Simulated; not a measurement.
The numbers below are computed, except where a source is named.
Rh3+, 42 electrons, occupied as [Kr] 4d5 5p1 (not the ground configuration). Level of theory: Dirac Kohn-Sham, BP86, spin-unpolarised, spherical densities, finite nucleus; open shells fill j = l - 1/2 first; Fermi nuclear charge, rms radius 4.4945 fm (a radial shooting solver on a logarithmic mesh with Libxc functionals).

Normalised radial functions P(r) = r R(r) (large component), r in bohr:

```
   r/bohr * 4d5/2, o 5p3/2 (the largest magnitude, 0.933, reaches the edge; | marks zero, & curves that meet)
 0.005345                             &
 0.006173                             &
  0.00713                             &
 0.008168                             &
 0.009433                             &
  0.01089                             &
  0.01258                             *o
  0.01453                             *o
  0.01665                             *o
  0.01923                             *o
   0.0222                             *o
  0.02564                             * o
  0.02961                             * o
  0.03393                             |* o
  0.03918                             |* o
  0.04525                             |* o
  0.05226                             | * o
  0.06036                             | * o
  0.06915                             |  *o
  0.07986                             |   &
  0.09223                             |   o*
   0.1065                             |  o   *
    0.123                             | o     *
   0.1421                             o         *
   0.1628                            o|          *
    0.188                          o  |            *
   0.2171                        o    |             *
   0.2507                       o     |             *
   0.2895                      o      |            *
   0.3317                       o     |         *
   0.3831                         o   |      *
   0.4424                            o| *
   0.5109                         *   |  o
   0.5901                   *         |     o
    0.676             *               |        o
   0.7807        *                    |         o
   0.9017    *                        |         o
    1.041  *                          |      o
    1.203  *                          | o
    1.378    *                     o  |
    1.591        *           o        |
    1.838            * o              |
    2.122          o     *            |
    2.451         o          *        |
    2.831         o             *     |
    3.243            o             *  |
    3.745                o          * |
    4.325                    o       *|
    4.995                        o    *
    5.769                          o  *
    6.609                            o*
    7.633                             &
    8.815                             &
```

4d5/2: eigenvalue -44.307 eV, 1 radial node at r = 0.464 bohr, <r> = 1.33 bohr, 90 % of the charge inside 2.05 bohr. 5p3/2 (empty): eigenvalue -24.693 eV, 3 radial nodes at r = 0.148, 0.461, 1.28 bohr, <r> = 2.77 bohr, 90 % of the charge inside 3.98 bohr.

Timing: the calculation behind this needed 0.19 s on one thread (processor not recorded).
